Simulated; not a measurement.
input.yaml

```yaml
crystal:
  lattice:
    - [5.48, 0.0, 0.0]
    - [-4.11, 7.118729, 0.0]
    - [0.0, 0.0, 4.39496]
  atoms:
    - { symbol: Tc, position: [0.0, 0.0, 0.0] }
    - { symbol: Tc, position: [0.16666666, 0.22222222, 0.5] }
    - { symbol: Tc, position: [-1.0e-08, 0.33333332, 0.0] }
    - { symbol: Tc, position: [0.16666666, 0.55555554, 0.5] }
    - { symbol: Tc, position: [-1.0e-08, 0.66666665, 0.0] }
    - { symbol: Tc, position: [0.16666665, 0.88888887, 0.5] }
    - { symbol: Tc, position: [0.5, 0.0, 0.0] }
    - { symbol: Tc, position: [0.66666666, 0.22222222, 0.5] }
    - { symbol: Tc, position: [0.49999999, 0.33333332, 0.0] }
    - { symbol: Tc, position: [0.66666666, 0.55555554, 0.5] }
    - { symbol: Tc, position: [0.49999999, 0.66666665, 0.0] }
    - { symbol: Tc, position: [0.66666665, 0.88888887, 0.5] }
    - { symbol: Li, position: [0.83626913, 0.10835451, 0.73714444] }
basis:
  ecutwfc: 600.0
kpoints:
  mp_grid: { grid: [4, 3, 4] }
hamiltonian:
  xc: pbesol
scf:
  occupations: { method: gaussian, width: 0.05 }
  lower_state_search: "off"
relax:
  f_tol: 0.03
  max_steps: 60
  adjacent_minimum: "off"
```

Launched with:

```bash
$ dft run input.yaml --threads 4 --pin off --max-ram 10240MiB --backend cpu --events-out ev --progress --plain --runs-dir out
```

Hardware: 4 threads of Intel(R) Xeon(R) Platinum 8488C (Sapphire Rapids) (shared host).

Task: Roughly how long does this run take, and how much memory?

Result: 74 s, with a peak of 1.3 GiB, for 6 ionic steps.
